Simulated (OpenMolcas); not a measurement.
## Ionisation energies of francium

| Property | Result |
| --- | --- |
| Program | OpenMolcas |
| Basis | ANO-RCC [12s11p8d5f2g] |
| Scalar Hamiltonian | DKH2, point nucleus |
| Spin-orbit coupling | RASSI with atomic mean-field integrals over the reference wave functions, term energies averaged over their components |

Active shells in each charge state: the valence s, p, d shells, with orbitals averaged over the low states. Where CASPT2's correlated closed shells are named, they are those of the first ion.

A. CASSCF
B. SS-CASPT2, IPEA 0.25 Eh, imaginary shift 0.1 Eh (closed shells correlated: 6s 6p)
C. SS-CASPT2, IPEA 0.25 Eh, imaginary shift 0.1 Eh (closed shells correlated: none)
D. SS-CASPT2, IPEA 0.25 Eh, imaginary shift 0.1 Eh (closed shells correlated: 5d 6s 6p)
E. SS-CASPT2, IPEA 0 Eh, imaginary shift 0.1 Eh (closed shells correlated: 6s 6p)

Energies in eV between the lowest computed levels, named as in B; reference values from the NIST Atomic Spectra Database with their kind.

```json
{"From": "Fr 7s 2S 1/2", "To": "Fr+ 6p6 1S0", "A": "3.563", "B": "3.937", "C": "3.563", "D": "4.003", "E": "3.981", "Spin-orbit share in B": "+0.000", "Reference": "4.073 (measured)"}
```

Error against the reference values, in %:

```csv
From,Reference,A,B,C,D,E
Fr,measured,-12.5,-3.3,-12.5,-1.7,-2.3
```

Absolute error against the one measured value: A 0.51 eV, B 0.14 eV, C 0.51 eV, D 0.07 eV, E 0.09 eV. D lies closest.

The lowest level within the active space need not be the ion's true ground level.

A run of the OpenMolcas calculation behind this needed 87 s of wall time on one thread of Arm Neoverse V2. The command was `pymolcas a.inp > a.log`. The host was shared with other jobs, which can slow a run.
